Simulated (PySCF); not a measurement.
## Magnetisability: `InChI=1S/C6H7FO3/c1-2-4-5(7)10-6(4)9-3-8/h2-6H,1H2/t4-,5+,6-/m0/s1`

Geometry:
```tsv
atom	x (Å)	y (Å)	z (Å)
C1	-2.394	-1.365	0.292
C2	-1.524	-0.447	0.670
C3	-0.581	0.229	-0.259
C4	0.902	0.288	0.165
O5	1.780	-0.192	-0.823
C6	2.923	-0.754	-0.430
O7	3.272	-0.957	0.690
O8	0.867	1.707	0.217
C9	-0.478	1.764	-0.177
F10	-0.636	2.387	-1.375
H11	-3.062	-1.835	0.992
H12	-2.474	-1.681	-0.735
H13	-1.454	-0.138	1.705
H14	-0.694	-0.112	-1.288
H15	1.167	-0.146	1.137
H16	3.496	-1.028	-1.331
H17	-1.117	2.291	0.541
```

Theory: PySCF, GIAO HF/pcSseg-1 magnetisability, rotational g tensor and spin-rotation constants, non-relativistic, gas phase. Geometry: GFN2-xTB.

What are the magnetisability and the molar susceptibility?

Isotropic -1220 × 10⁻³⁰ J/T², or -73.5 × 10⁻⁶ cm³/mol; principal values -1364, -1267, -1030 × 10⁻³⁰ J/T², anisotropy 298 × 10⁻³⁰ J/T² (root of half the summed squared differences of the principal values). The susceptibility is in cgs units.

Split it along the inertial axes a, b, c into diamagnetic and paramagnetic parts about the centre of mass, with the quadrupole moment.


```
axis  χ (10⁻⁶ cm³/mol)  diamagnetic (10⁻⁶ cm³/mol)  paramagnetic (10⁻⁶ cm³/mol)  summed x² of all electrons (Å²)  quadrupole Θ (D Å)
   a             -77.0                      -776.6                        699.7                            267.3               -1.75
   b             -79.4                     -1308.7                       1229.4                            141.9               -3.69
   c             -64.2                     -1736.0                       1671.9                             41.2               +5.44
```
Anisotropies 2χaa − χbb − χcc = -10.4 and 2χbb − χaa − χcc = -17.6 × 10⁻⁶ cm³/mol. Θ is traceless in Buckingham's convention.

And the rotational g tensor?


| axis | rotational constant (GHz) | g | nuclear part | electronic part |
| --- | --- | --- | --- | --- |
| a | 1.7407 | -0.0217 | 0.5505 | -0.5722 |
| b | 0.9536 | -0.0103 | 0.5404 | -0.5507 |
| c | 0.6998 | -0.0143 | 0.5353 | -0.5496 |

Asymmetric top; isotopes 12C, 19F, 1H, 16O; no vibrational averaging.

Time and hardware: the PySCF run behind this (17 atoms in its input) took 18 s (wall time) on one thread of Arm Neoverse V2, with a peak memory of 0.91 GiB. The host was shared with other jobs, which can slow a run.
